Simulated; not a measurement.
Reactions of ClGaH2O2, SMILES `[OH][Ga]([OH])[Cl]`.

Calculated with an electronic-structure code (gas phase, PBE0-D4/def2-TZVP geometries, no zero-point term in ΔE). CCSD(T)/CBS adds triple-zeta CCSD(T) − MP2 to the extrapolated MP2 energy (def2 sets, frozen cores). This one scheme is used for every species, atoms too. DFT in def2-TZVPP. B3LYP here is the variant with VWN-RPA as its local correlation; programs differ in this. Open shells (•) are unrestricted, without spin–orbit coupling. Spin–orbit coupling would lower the free atoms: a little for Cl. Bonds to Ga are less sure, by a few kJ/mol each and by 10 to 20 or more in all where they break to atoms, as the def2 sets lack core-valence functions. Scalar relativity is left out up to krypton. One conformer a species, not always the lowest.

| reaction | PBE0-D4 (kcal/mol) | B3LYP-D4 (kcal/mol) | r2SCAN-D4 (kcal/mol) | B2PLYP (kcal/mol) | CCSD(T)/CBS(def2) (kcal/mol) |
| --- | --- | --- | --- | --- | --- |
| `[OH][Ga]([OH])[Cl]` + NH₃ → `[NH2][Ga]([OH])[OH]` + HCl | 20.4 | 19.9 | 20.6 | 19.7 | 18.3 |
| `[OH][Ga]([OH])[Cl]` + dimethylamine → `C[N](C)[Ga]([OH])[Cl]` + H₂O | 2.3 | 2.4 | 3.4 | 4.1 | 0.9 |
| `[OH][Ga]([OH])[Cl]` → Cl• + `[OH][Ga][OH]`• | 103.0 | 99.1 | 102.7 | 100.8 | 106.8 |
| `[OH][Ga]([OH])[Cl]` + `O[SiH2]C[SiH](O)Cl` → `[OH][GaH][Cl]` + `O[SiH](O)C[SiH](O)Cl` | -19.3 | -19.6 | -19.6 | -18.1 | -18.5 |
| `[OH][Ga]([OH])[Cl]` + H–F → `[OH][Ga]([F])[Cl]` + H₂O | -5.1 | -5.5 | -5.8 | -5.5 | -4.1 |
| `[OH][Ga]([OH])[Cl]` + `BB(C)Cl` → `[OH][Ga]([Cl])[Cl]` + `BB(C)O` | -20.1 | -20.1 | -19.3 | -19.6 | -19.0 |
| `[OH][Ga]([OH])[Cl]` + `C=CCC(C)C` → `C[CH](C)[Ga]([OH])[OH]` + `C=CCCl` | 36.7 | 35.5 | 37.3 | 36.7 | 35.9 |
| `[OH][Ga]([OH])[Cl]` + silanol → `[OH][Ga]([Cl])[O][SiH3]` + H₂O | -3.1 | -3.5 | -2.6 | -2.6 | -4.0 |
| `[OH][Ga]([OH])[Cl]` + H₂O → `[OH][Ga]([OH])[OH]` + HCl | 15.4 | 14.2 | 14.5 | 13.5 | 14.1 |
| `[OH][Ga]([OH])[Cl]` + HCl → `[OH][Ga]([Cl])[Cl]` + H₂O | -14.7 | -13.5 | -13.6 | -12.8 | -13.5 |

Largest T1 diagnostic: 0.017, for `[OH][Ga][OH]`•.

Wall-clock times of runs on species here (2 to 18 atoms): PBE0-D4/def2-TZVPP single point (22 runs), 0.15 to 9.5 s each on 2 to 4 threads, plus one NVIDIA H100 GPU for 5 of the runs; r2SCAN-D4/def2-TZVPP single point (22 runs), 0.45 to 10 s each on 2 to 4 threads, plus one NVIDIA H100 GPU for 5 of the runs; PBE0-D4/def2-TZVP relaxation (22 runs), 0.65 to 84 s each on 2 to 4 threads, plus one NVIDIA H100 GPU for 6 of the runs; PBE0-D4/def2-TZVP vibrational analysis (16 runs), 0.8 s to 2.8 min each on 2 to 4 threads. They ran on AMD EPYC 7R13 or Arm Neoverse V1 (where recorded). Some hosts and some GPUs were shared with other jobs. The program was a development build.
